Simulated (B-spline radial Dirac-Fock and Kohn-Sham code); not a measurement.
# Binding energies of Th³⁵⁺

System: the Th³⁵⁺ ion, configuration [Kr] 4d10 4f9; nuclear rms radius 5.7848 fm (A = 232).

Input file task.json (cfg lists n, l and occupation; rrms is the nuclear radius in fm):

```json
{"items": [{
  "Z": 90,
  "q": 35,
  "cfg": [[1, 0, 2], [2, 0, 2], [2, 1, 6], [3, 0, 2], [3, 1, 6], [3, 2, 10], [4, 0, 2], [4, 1, 6], [4, 2, 10], [4, 3, 9]],
  "A": 232,
  "rrms": 5.7848,
  "do": ["binding"]
}]}
```

Command: `python xray_run.py task.json out`

Level of theory: Dirac-Fock (average of configuration) total-energy differences with a finite nucleus, the Breit interaction including its frequency dependence, and self-energy and vacuum-polarisation corrections; a radial atomic solver. Correlation energy is missing from these numbers. Energies are counted from the vacuum level.

All terms are in eV, carry their sign (relaxation lowers the binding energy) and add up to the binding energy; ⟨r⟩ is the mean radius of the orbital in the initial state.

```
  subshell  −ε (Koopmans)  relaxation    Gaunt  retardation      QED  binding energy  ⟨r⟩ (bohr)
    K (1s)       111668.3      -81.35  -491.47        47.19  -236.91        110905.8       0.014
   L1 (2s)        21861.2      -41.15   -59.65         4.62   -38.68         21726.3       0.058
L2 (2p1/2)        21084.1      -46.62  -100.61         9.86    -2.67         20944.0       0.048
L3 (2p3/2)        17644.9      -41.15   -64.81        15.18    -4.96         17549.1       0.057
   M1 (3s)         6450.1      -16.72   -12.27         0.97    -9.19          6412.9       0.152
M2 (3p1/2)         6099.5      -18.05   -20.43         1.69    -0.93          6061.7       0.143
M3 (3p3/2)         5298.2      -15.51   -12.90         3.14    -1.36          5271.6       0.160
M4 (3d3/2)         4744.3      -18.57    -9.45         0.94     0.60          4717.9       0.138
M5 (3d5/2)         4581.0      -17.68    -6.80         1.02     0.18          4557.8       0.144
   N1 (4s)         2481.1       -3.43    -3.42         0.31    -2.60          2471.9       0.323
N2 (4p1/2)         2322.2       -3.59    -5.49         0.49    -0.25          2313.4       0.321
N3 (4p3/2)         2098.2       -2.80    -3.37         0.89    -0.38          2092.5       0.351
N4 (4d3/2)         1842.8       -3.09    -2.21         0.24     0.15          1837.9       0.344
N5 (4d5/2)         1799.6       -2.83    -1.52         0.27     0.04          1795.5       0.353
 N6,7 (4f)         1475.6       -3.40    -0.35         0.04     0.11          1472.0       0.336
```

For the deepest level, K (1s), the Breit terms make up -0.401 % of the binding energy, QED -0.214 % and orbital relaxation -0.073 %.

Spin-orbit splittings: 2p 3394.9 eV, 3p 790.1 eV, 3d 160.1 eV, 4p 220.9 eV, 4d 42.42 eV.

Going to the tabulated ground configuration of the next ion removes an electron from N6,7 (4f), computed at 1472.0 eV. NIST lists 1460 ± 70 eV as the ionisation energy of this species (theoretical), -11.96 eV from the computed value, within the stated uncertainty.
